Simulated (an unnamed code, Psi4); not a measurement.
Reaction (SMILES): B(N)(N)[O] → [O-]B(N)N (an electron is taken up)

Wanted: adiabatic electron affinity (0 K, with zero-point energies), in eV. Positive where the reaction releases energy. Conventions: UHF or UKS for open shells; spin-orbit terms left out; 6-31G* and kin with 6d, 5d where marked; non-relativistic; dispersion terms only where a functional's name holds one. First-principles rows: single points at B3LYP-D3(BJ) geometries (unnamed code), with unscaled harmonic terms from B3LYP/6-31G* (unnamed code) at its own minima. Sets without +, aug- or the D of def2-TZVPD hold no diffuse functions, which anions need.

```json
[
 {"species": "NB(N)[O]", "coefficient": "+1", "E at PBE/def2-TZVPD (unnamed code), Eh": "-211.88047", "zero-point energy, kcal/mol": "36.98"},
 {"species": "NB(N)[O-]", "coefficient": "-1", "E at PBE/def2-TZVPD (unnamed code), Eh": "-211.96625", "zero-point energy, kcal/mol": "37.20"}
]
```

 1 Eh = 27.2114 eV and 1 eV = 23.0605 kcal/mol.

Question: Compute it at PBE/def2-TZVPD from the table.

Answer: 
- PBE/def2-TZVPD: the sum of coefficient times E is 0.08578 Eh, or 2.334 eV; the zero-point energies add -0.010. Result: 2.32 eV.
